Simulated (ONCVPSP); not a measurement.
**Before and after: ONCV potential for Am (Z = 95)**

ONCVPSP 4.0.1 input, shortened (lines: element, Z, core and valence counts, functional; n l f; lmax; l rc ep ncon nbas qcut; lloc lpopt rc5 dvloc0; l nproj debl; icmod fcfact rcfact), LDA (Perdew-Zunger), scalar-relativistic:

```
  Am 95.00   14    3        3      upf
    1    0    2.00
    2    0    2.00
    2    1    6.00
    3    0    2.00
    3    1    6.00
    3    2   10.00
    4    0    2.00
    4    1    6.00
    4    2   10.00
    4    3   14.00
    5    0    2.00
    5    1    6.00
    5    2   10.00
    5    3    7.00
    6    0    2.00
    6    1    6.00
    7    0    0.50
    2
    0    2.10    0.00    4    8    4.90
    1    1.65    0.00    5    9    5.30
    2    1.85    0.05    4    8    5.40
    4    5    1.45    0.00
    0    2    1.10
    1    2    0.50
    2    2    3.00
    0    0.00    0.00
```

In the p channel the program set the typed energies aside and used -1.212, 0.250 Ha.

All-electron outer shells of the reference configuration (LDA (Perdew-Zunger), scalar-relativistic, ld1.x):

```json
{"shell": "6p", "level (eV)": "-32.99", "outermost node (bohr)": "0.83", "outermost maximum (bohr)": "1.52"}
{"shell": "5f", "level (eV)": "-12.57", "outermost node (bohr)": "0.41", "outermost maximum (bohr)": "0.96"}
{"shell": "7s", "level (eV)": "-12.15", "outermost node (bohr)": "1.65", "outermost maximum (bohr)": "3.15"}
```

Change: local potential polynomial inside 1.20 bohr (lpopt 5, dvloc0 0 Ha).

Cutoffs: the cutoffs (Ha) at which the residual kinetic energy of the hardest occupied pseudo-wave falls to 1 and 0.1 mHa per electron; they do not see the model core or the augmentation charge, which bear on the density cutoff. Errors are all-electron minus pseudo energies relative to the spin-unpolarised reference configuration.

**Question.** How do hardness, ghosts and transferability respond?

**Answer.** The potential gets neither clearly harder nor softer (17 Ha and 56 Ha → 17 Ha and 56 Ha); both files keep a bound ghost (s); the lowest positive-energy flag moves from p at 94.9 eV to p at 11.6 eV; the errors of the 4 common tests hardly move; the range in which the p phases agree widens (upper end 2.9 → at the end of the scan).

| quantity | base | changed |
| --- | --- | --- |
| cutoff, loose | 17 Ha | 17 Ha |
| cutoff, tight | 56 Ha | 56 Ha |
| bound ghosts | s | s |
| GHOST(+) flags under 300 eV | p at 94.9 eV, d at 164.7 eV | p at 11.6 eV, d at 120.1 eV |
| error for 6s2 6p6 7s2, meV [ΔE -12.01 eV] | +26 | +29 |
| error for 6s2 6p6 7s1, meV [ΔE -5.37 eV] | +9.7 | +9.8 |
| error for 6s2 6p6 7s0, meV [ΔE 6.77 eV] | +17 | +17 |
| error for 6s2 6p6 7s0 7p1, meV [ΔE -1.21 eV] | +22 | +22 |
| s: phases at 2.13 bohr within 0.05 rad from the reference energy up to (Ha; the scan ends near 5) | to the end of the scan | to the end of the scan |
| p: phases at 1.67 bohr within 0.05 rad from the reference energy up to (Ha; the scan ends near 5) | 2.9 | to the end of the scan |
| d: phases at 1.88 bohr within 0.05 rad from the reference energy up to (Ha; the scan ends near 5) | 4.9 | 4.3 |

 A true bound ghost makes a file unfit for plane-wave use even where its test errors are small: the radial tests pick states by their node count and pass the ghost by.

The phases are scanned on a grid, which can step over a narrow ghost, so a range of agreement may be shorter than given.

Cost: two timed runs behind this took 4.6 s of wall time each, on one thread (processor not recorded).
